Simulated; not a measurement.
A set of 12 reactions (ligand exchange), with CCSD(T)/CBS values in kJ/mol:

| reaction | ΔE |
| --- | --- |
| `[CH3][GeH2][I]` + H–F → `[F][GeH2][I]` + CH₄ | -57.9 |
| `C[CH2][GaH][CH3]` + HCl → `[CH3][GaH][Cl]` + `CC` | -155.3 |
| `[Cl][GeH2][I]` + H₂S → `[SH][GeH2][Cl]` + HI | 34.2 |
| `[GeH3][CH]1CO1` + `OPO` → `O[P](O)[GeH3]` + `C1CO1` | -22.0 |
| `C[CH2][InH][OH]` + HCl → `[OH][InH][Cl]` + `CC` | -152.1 |
| `C[CH2][Al]([F])[SiH3]` + H–F → `[F][Al]([F])[SiH3]` + `CC` | -200.7 |
| `CN[SiH2][AlH2]` + HI → `[AlH2][I]` + `CN[SiH3]` | -172.9 |
| `OC[SiH2]O[SiH3]` + H₂S → `OC[SiH2]S` + `O[SiH3]` | 52.4 |
| `NB(S)S` + `O[SiH3]` → `NB(S)O[SiH3]` + H₂S | -55.7 |
| `CBCC(O)=S` + `NBN` → `CBNBN` + `CC(O)=S` | -140.6 |
| `C[Si](F)(S)Cl` + `N=C=O` → `C[Si](F)(Cl)N=C=O` + H₂S | -43.2 |
| `CB(N)[TeH]` + H–F → `NB(F)[TeH]` + CH₄ | -118.3 |

Computed with an electronic-structure code on PBE0-D4/def2-TZVP structures; ΔE is electronic, products minus reactants. CCSD(T)/CBS adds triple-zeta CCSD(T) − MP2 to the extrapolated MP2 energy (def2 sets, frozen cores). This one scheme is used for every species. DFT in def2-TZVPP. B3LYP here is the variant with VWN-RPA as its local correlation; programs differ in this. def2 core potentials past Kr. For Ga, Ge, I, In, Te outer-core shells are correlated without core-valence functions, which leaves a few kJ/mol of doubt a bond. Scalar relativity is left out up to krypton. Each species was taken in one conformer, which may not be the lowest.

**Question.** Give the mean, mean absolute and largest difference (level minus CCSD(T)/CBS, kJ/mol) for: PBE-D4, r2SCAN-D4, PBE0-D4, B3LYP-D4, ωB97X-V, B2PLYP, B3LYP, HF/def2-TZVPP, MP2/def2-TZVPP, CCSD/def2-TZVPP, CCSD(T)/def2-TZVPP, HF/CBS(def2), MP2/CBS(def2), CCSD/CBS(def2). (Estimate.)

**Answer.** The program gave:
```json
{"level": "PBE-D4", "mean": "1.2", "mean absolute": "9.1", "largest": "21.4"}
{"level": "r2SCAN-D4", "mean": "-5.0", "mean absolute": "7.2", "largest": "-17.1"}
{"level": "PBE0-D4", "mean": "-0.5", "mean absolute": "6.5", "largest": "12.0"}
{"level": "B3LYP-D4", "mean": "-4.6", "mean absolute": "6.6", "largest": "-16.6"}
{"level": "ωB97X-V", "mean": "-3.7", "mean absolute": "4.9", "largest": "-14.9"}
{"level": "B2PLYP", "mean": "-6.2", "mean absolute": "6.4", "largest": "-16.9"}
{"level": "B3LYP", "mean": "-7.9", "mean absolute": "8.7", "largest": "-22.8"}
{"level": "HF/def2-TZVPP", "mean": "-16.1", "mean absolute": "20.0", "largest": "-35.5"}
{"level": "MP2/def2-TZVPP", "mean": "-0.7", "mean absolute": "2.7", "largest": "-10.2"}
{"level": "CCSD/def2-TZVPP", "mean": "-2.3", "mean absolute": "4.5", "largest": "-8.1"}
{"level": "CCSD(T)/def2-TZVPP", "mean": "-0.8", "mean absolute": "3.1", "largest": "5.7"}
{"level": "HF/CBS(def2)", "mean": "-16.4", "mean absolute": "20.9", "largest": "-35.1"}
{"level": "MP2/CBS(def2)", "mean": "0.1", "mean absolute": "3.8", "largest": "-15.9"}
{"level": "CCSD/CBS(def2)", "mean": "-1.5", "mean absolute": "2.3", "largest": "-3.7"}
```

The largest T1 diagnostic in the set is 0.018, for `N=C=O` (customary mark 0.02).

CCSD(T)/CBS is a level of theory with its own doubt, and the functionals carry their triple-zeta basis error, so these figures describe this set and don't rank the functionals.

Wall-clock times of runs on species here (2 to 13 atoms): PBE-D4/def2-TZVPP single point (37 runs), 0.2 to 6.5 s each on 2 to 4 threads, plus one NVIDIA H100 GPU for one of the runs; PBE0-D4/def2-TZVPP single point (37 runs), 0.15 to 7 s each on 2 to 4 threads, plus one NVIDIA H100 GPU for one of the runs; r2SCAN-D4/def2-TZVPP single point (37 runs), 0.45 to 8.1 s each on 2 to 4 threads, plus one NVIDIA H100 GPU for one of the runs; wB97X-V/def2-TZVPP single point (37 runs), 0.4 to 12 s each on 2 to 4 threads, plus one NVIDIA H100 GPU for one of the runs; CCSD(T)/def2-TZVPP single point (37 runs), 0.25 s to 16 min each on 2 to 4 threads, plus one NVIDIA H100 GPU for 5 of the runs; PBE0-D4/def2-TZVP vibrational analysis (31 runs), 1.2 s to 3.5 min each on 2 to 4 threads, plus one NVIDIA H100 GPU for 2 of the runs. They ran on various AMD EPYC, Arm Neoverse and Intel Xeon processors (where recorded). Some hosts and some GPUs were shared, and the program was a development build.
